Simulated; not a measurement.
Values are calculated unless marked as measured or tabulated.
Rg, 111 electrons, occupied as [Rn] 5f14 6d10 7s0.75 7d0.25 (fractional occupations, a model configuration). Level of theory: scalar-relativistic Kohn-Sham, LDA (Slater exchange, Perdew-Wang correlation), spin-polarised, spherical densities, point nucleus; open shells are filled with parallel spins first (spin-orbit coupling, left out, can overturn this in heavy ions) (a radial shooting solver on a logarithmic mesh with Libxc functionals).

Unscreened Slater integrals over Kohn-Sham orbitals (hartree). They are taken over the spin-up orbitals.

integral,value
"F0(7d,7d)",0.038933
"F2(7d,7d)",0.022838
"F4(7d,7d)",0.015631
"F0(7d,6d)",0.047476
"F2(7d,6d)",0.00066806
"F4(7d,6d)",5.4076e-05
"G0(7d,6d)",2.1785e-05
"G2(7d,6d)",2.3801e-05
"G4(7d,6d)",1.8192e-05
"F0(7d,7s)",0.047466
"G2(7d,7s)",2.3460e-05
"F0(7d,6p)",0.047487
"F2(7d,6p)",0.00028747
"G1(7d,6p)",3.3348e-05
"G3(7d,6p)",2.1723e-05
"F0(6d,6d)",0.49185
"F2(6d,6d)",0.25530
"F4(6d,6d)",0.16876
"F0(6d,7s)",0.40395
"G2(6d,7s)",0.14823
"F0(6d,6p)",0.57967
"F2(6d,6p)",0.27415
"G1(6d,6p)",0.30149
"G3(6d,6p)",0.18899
"F0(7s,7s)",0.35942
"F0(7s,6p)",0.44102
"G1(7s,6p)",0.049019
"F0(6p,6p)",0.75050
"F2(6p,6p)",0.41054

Derived for the open shells (J is the average intra-shell exchange parameter used in DFT+U). 7d: Racah B = F2/49 - 5 F4/441 = 0.0002889 hartree, C = 35 F4/441 = 0.001241 hartree, C/B = 4.29, F4/F2 = 0.684, J = (F2 + F4)/14 = 0.002748 hartree.

Timing: the calculation behind this took 0.65 s (wall time) on one thread of Arm Neoverse N1. The host was shared with other jobs.
